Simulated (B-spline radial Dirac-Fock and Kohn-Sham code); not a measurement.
# X-ray scattering factor of Bh

System: the free bohrium atom, [Rn] 5f14 6d5 7s1 7p1 (an excited configuration).

Input file task.json (cfg lists n, l and occupation; rrms is the nuclear radius in fm):

```json
{"items": [{
  "Z": 107,
  "q": 0,
  "cfg": [[1, 0, 2], [2, 0, 2], [2, 1, 6], [3, 0, 2], [3, 1, 6], [3, 2, 10], [4, 0, 2], [4, 1, 6], [4, 2, 10], [4, 3, 14], [5, 0, 2], [5, 1, 6], [5, 2, 10], [5, 3, 14], [6, 0, 2], [6, 1, 6], [6, 2, 5], [7, 0, 1], [7, 1, 1]],
  "A": 270,
  "rrms": 5.9733,
  "do": ["scatter"],
  "s": [0.0, 0.05, 0.07, 0.08, 0.1, 0.13, 0.16, 0.21, 0.26, 0.33, 0.41, 0.52, 0.65, 0.82, 1.02, 1.29, 1.62, 2.03, 2.56, 3.21, 4.04, 5.08, 6.38],
  "pz": [0, 0.1, 0.2, 0.3, 0.4, 0.5, 0.6, 0.8, 1.0, 1.2, 1.4, 1.6, 1.8, 2.0, 2.5, 3.0, 4.0, 5.0, 7.0, 10.0, 15.0, 20.0, 30.0, 40.0, 60.0, 100.0],
  "hv_scatter": [2000, 5000, 10000, 17479.3, 20000, 50000, 500000, 1000000]
}]}
```

Command: `python xray_run.py task.json out`

Level of theory: Dirac-Fock densities; a B-spline atomic structure program. f₀ is the Fourier transform of the spherical electron density, S the Waller-Hartree incoherent function, and s = sin θ/λ. The electron scattering factor follows from the Mott-Bethe formula f_e = 0.023934 Å⁻¹·(Z − f₀)/s².

```
s (Å⁻¹)       f₀       S  f_e (Å)
      0  107.000   0.000        –
   0.05  105.315   2.066   16.132
   0.07  103.926   3.493   15.014
   0.08  103.139   4.232   14.438
    0.1  101.434   5.717   13.321
   0.13   98.656   7.900   11.816
   0.16   95.729   9.987   10.537
   0.21   90.740  13.280    8.825
   0.26   85.809  16.392    7.503
   0.33   79.235  20.422    6.102
   0.41   72.372  24.626    4.930
   0.52   64.218  29.883    3.787
   0.65   56.397  35.377    2.867
   0.82   48.546  41.711    2.081
   1.02   41.730  48.210    1.502
   1.29   35.044  55.675    1.035
   1.62   28.833  63.023    0.713
   2.03   22.691  69.454    0.490
   2.56   17.220  75.549    0.328
   3.21   13.709  81.698    0.217
   4.04   11.204  87.650    0.140
   5.08    8.536  92.452    0.091
   6.38    6.209  96.284    0.059
```

f₀ starts at the number of electrons, 107, and has fallen to half at s ≈ 0.71 Å⁻¹. The sum of ⟨r²⟩ over the electrons is 100.2 bohr². It fixes the forward electron scattering factor, f_e(0) = (a₀/3)Σ⟨r²⟩ = 17.675 Å.

Values without a named source are computed, but for edge energies of neutral atoms, which are taken from tables.
